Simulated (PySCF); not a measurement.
Series B-XY, Y = silyl, computed as singlets and as triplets. Isolated molecules, 0 K electronic values unless said otherwise. One relaxed conformer stands for each flexible species; it need not be the lowest. Strings in code marks are SMILES.

Level of theory: PBE0-D3(BJ)/def2-TZVPD in PySCF. 

```
species                                                         highest occupied spin orbital (eV)
--------------------------------------------------------------  ----------------------------------
X = silyl, multiplicity 3 (`[SiH3][B-][SiH3]` (lower triplet))                               -0.17
X = cyano, multiplicity 3 (`C([B-][SiH3])#N` (lower triplet))                                -0.36
X = AlH2, multiplicity 3 (`[AlH2][B-][SiH3]` (lower triplet))                                -0.25
```
